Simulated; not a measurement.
The numbers below are computed, except where a source is named.
Rf IX, configuration [Rn] 5f10 (the NIST ground configuration).

Level of theory: scalar-relativistic Kohn-Sham, PBE, spin-polarised, spherical densities, finite nucleus; open shells are filled with parallel spins first (spin-orbit coupling, left out, can overturn this in heavy ions); Fermi nuclear charge, rms radius 5.95 fm (estimated from 0.836 A^(1/3) + 0.57 fm) (a radial shooting solver on a logarithmic mesh with Libxc functionals).

Energy parts (hartree):
part                       energy
total                 -38444.0527
kinetic                48087.6765
electron-nucleus      -99508.8065
Hartree                13564.5659
exchange-correlation    -587.4886

Orbitals (lengths in bohr, moments of r in powers of bohr):
| orbital | occ. | eigenvalue (hartree) | <1/r> | <r> | <r^4> | <r^2> |
|---|---|---|---|---|---|---|
| 1s down | 1 | -5798.127 | 156.3 | 0.01124 | 9.865e-08 | 0.0001812 |
| 1s up | 1 | -5798.127 | 156.3 | 0.01124 | 9.865e-08 | 0.0001812 |
| 2s up | 1 | -1143.286 | 36.92 | 0.04712 | 0.00001262 | 0.002660 |
| 2s down | 1 | -1143.285 | 36.92 | 0.04712 | 0.00001262 | 0.002660 |
| 2p up | 3 | -901.9485 | 28.35 | 0.04577 | 0.00001338 | 0.002577 |
| 2p down | 3 | -901.9472 | 28.35 | 0.04577 | 0.00001338 | 0.002577 |
| 3s up | 1 | -303.2276 | 13.40 | 0.1222 | 0.0004448 | 0.01713 |
| 3s down | 1 | -303.1969 | 13.40 | 0.1222 | 0.0004447 | 0.01713 |
| 3p up | 3 | -238.0062 | 11.05 | 0.1295 | 0.0005948 | 0.01949 |
| 3p down | 3 | -237.9728 | 11.05 | 0.1295 | 0.0005947 | 0.01949 |
| 3d up | 5 | -191.9208 | 10.07 | 0.1187 | 0.0004698 | 0.01645 |
| 3d down | 5 | -191.8941 | 10.07 | 0.1187 | 0.0004697 | 0.01645 |
| 4s up | 1 | -86.15043 | 5.876 | 0.2614 | 0.008475 | 0.07713 |
| 4s down | 1 | -86.13118 | 5.875 | 0.2615 | 0.008475 | 0.07714 |
| 4p up | 3 | -64.95548 | 4.965 | 0.2875 | 0.01273 | 0.09381 |
| 4p down | 3 | -64.93980 | 4.965 | 0.2875 | 0.01273 | 0.09379 |
| 4d up | 5 | -47.38907 | 4.468 | 0.2968 | 0.01554 | 0.1012 |
| 4d down | 5 | -47.37115 | 4.468 | 0.2968 | 0.01552 | 0.1012 |
| 4f up | 7 | -30.10689 | 4.126 | 0.2848 | 0.01506 | 0.09391 |
| 4f down | 7 | -30.07783 | 4.126 | 0.2848 | 0.01503 | 0.09386 |
| 5s up | 1 | -24.05958 | 2.748 | 0.5243 | 0.1310 | 0.3072 |
| 5s down | 1 | -23.97294 | 2.754 | 0.5236 | 0.1304 | 0.3064 |
| 5p up | 3 | -17.14945 | 2.314 | 0.5968 | 0.2247 | 0.3993 |
| 5p down | 3 | -17.04212 | 2.318 | 0.5961 | 0.2239 | 0.3985 |
| 5d up | 5 | -10.95248 | 1.969 | 0.6784 | 0.3983 | 0.5208 |
| 5d down | 5 | -10.83499 | 1.971 | 0.6780 | 0.3988 | 0.5206 |
| 6s up | 1 | -7.11611 | 1.252 | 1.077 | 2.291 | 1.287 |
| 6s down | 1 | -7.03036 | 1.244 | 1.082 | 2.337 | 1.299 |
| 6p up | 3 | -5.20941 | 1.019 | 1.285 | 4.691 | 1.835 |
| 5f up | 7 | -5.17004 | 1.531 | 0.8449 | 1.137 | 0.8286 |
| 6p down | 3 | -5.15046 | 1.010 | 1.293 | 4.810 | 1.858 |
| 5f down | 3 | -5.05730 | 1.526 | 0.8491 | 1.174 | 0.8385 |

The highest occupied level is 5f down at -137.62 eV. Summed over all electrons, <r^2> = 33.58 bohr^2, which gives a Langevin (diamagnetic) susceptibility term of -26.6 x 10^-6 cm^3/mol.

The run behind this took 0.32 s (wall time) on one thread (processor not recorded).
